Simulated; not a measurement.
Gas-phase electronic energies from the program, PBE0-D4/def2-TZVP geometries. CCSD(T)/CBS is the MP2 limit (def2-TZVPP, def2-QZVPP) plus CCSD(T) − MP2 in def2-TZVPP, frozen cores. This one scheme is used for every species. DFT in def2-TZVPP. Each species was taken in one conformer, which may not be the lowest.

Reaction (formal exchange of groups at a C–O bond): `NCO[SiH](O)F` + `CCF` → `NCCCF` + `O[SiH](O)F`

| level | ΔE (kJ/mol) |
| --- | --- |
| PBE | -13.3 |
| MP2/def2-TZVPP | -24.0 |
| HF/def2-QZVPP | -10.9 |
| MP2/def2-QZVPP | -25.8 |

Question: What does CCSD(T)/CBS give? (Estimate.)

Answer: The calculation gave: -23.0 kJ/mol. The listed levels differ from it by 9.7, -1.0, 12.1, -2.8 kJ/mol.

Largest T1 diagnostic among the species: 0.011.

In def2-TZVPP, CCSD(T) changes the Hartree–Fock value by −9.2 kJ/mol (the triples alone add +0.2 kJ/mol) and MP2 changes it by −13.3 kJ/mol. From PBE to PBE0 (25 % exact exchange), in def2-TZVPP and without D4, ΔE moves by −3.8 kJ/mol.

CCSD(T)/CBS has its own doubt, a few kJ/mol and more with outer-core shells, so smaller differences from it don't rank the levels.

Wall-clock times of runs on species here (7 to 13 atoms): PBE0-D4/def2-TZVPP single point (4 runs), 1.6 to 4.1 s each; PBE0-D4/def2-TZVP vibrational analysis (3 runs), 30 to 90 s each. They ran on 2 to 4 threads of Arm Neoverse V1 or Intel Xeon Platinum 8581C (where recorded). Some hosts were shared with other jobs. The program was a development build.
